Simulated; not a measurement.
Reactions of CH5FOSn, SMILES `[CH3][SnH]([OH])[F]`.

Gas-phase electronic energies from the program, PBE0-D4/def2-TZVP geometries. CCSD(T)/CBS is the MP2 limit (def2-TZVPP, def2-QZVPP) plus CCSD(T) − MP2 in def2-TZVPP, frozen cores. This one scheme is used for every species. DFT in def2-TZVPP. Elements past krypton have def2 core potentials. For Ge, I, Sn outer-core shells are correlated without core-valence functions, which leaves a few kJ/mol of doubt a bond. Scalar relativity is left out up to krypton. Each species was taken in one conformer, which may not be the lowest.

```csv
reaction,MP2/CBS(def2) (kcal/mol),PBE-D4 (kcal/mol),CCSD/CBS(def2) (kcal/mol),r2SCAN-D4 (kcal/mol),CCSD(T)/CBS(def2) (kcal/mol)
`[CH3][SnH]([OH])[F]` + H₂ → `[OH][SnH2][F]` + CH₄,-4.0,-6.9,-6.8,-7.3,-5.7
`[CH3][SnH]([OH])[F]` + CH₃OH → `C[O][SnH]([CH3])[OH]` + H–F,8.5,11.2,10.1,11.9,9.4
`[CH3][SnH]([OH])[F]` + `CC(C)(C)N` → `[CH3][SnH]([F])[NH]C(C)(C)C` + H₂O,4.3,7.2,5.9,8.1,5.1
`[CH3][SnH]([OH])[F]` + `[CH3][Al]([Cl])[I]` → `[CH3][Sn]([OH])([F])[Cl]` + `[CH3][AlH][I]`,16.2,15.1,16.0,16.0,15.9
`[CH3][SnH]([OH])[F]` + `[SH][Ge]([SH])([Cl])[Cl]` → `[CH3][SnH]([OH])[SH]` + `[F][Ge]([SH])([Cl])[Cl]`,-1.8,-1.5,-2.5,-2.7,-2.2
`[CH3][SnH]([OH])[F]` + `OC=S` → `[CH3][SnH2][F]` + `OC(O)=S`,9.9,4.6,8.5,4.3,9.0
`[CH3][SnH]([OH])[F]` + H₂O → `[CH3][SnH]([OH])[OH]` + H–F,8.0,9.6,9.2,10.2,8.8
`[CH3][SnH]([OH])[F]` → CH₄ + `[OH][Sn][F]`,-14.0,-17.4,-13.1,-14.4,-12.7
`[CH3][SnH]([OH])[F]` + `F[B](F)[AlH2]` → `[CH3][SnH]([OH])[AlH2]` + `FB(F)F`,-32.3,-30.2,-31.7,-32.1,-31.3
`[CH3][SnH]([OH])[F]` + `CCl` → `[OH][SnH]([F])[CH2]Cl` + CH₄,2.4,1.7,3.1,2.0,2.5
```

Largest T1 diagnostic: 0.018, for `[OH][Sn][F]`.

Wall times of runs on species here (2 to 22 atoms): PBE-D4/def2-TZVPP single point (26 runs), 0.1 to 39 s each on 2 to 6 threads, plus one NVIDIA H100 GPU for 2 of the runs; PBE0-D4/def2-TZVP vibrational analysis (23 runs), 0.15 s to 5.1 min each on 2 to 4 threads. They ran on various AMD EPYC, Arm Neoverse and Intel Xeon processors (where recorded). Some hosts and some GPUs were shared with other jobs. The program was a development build.
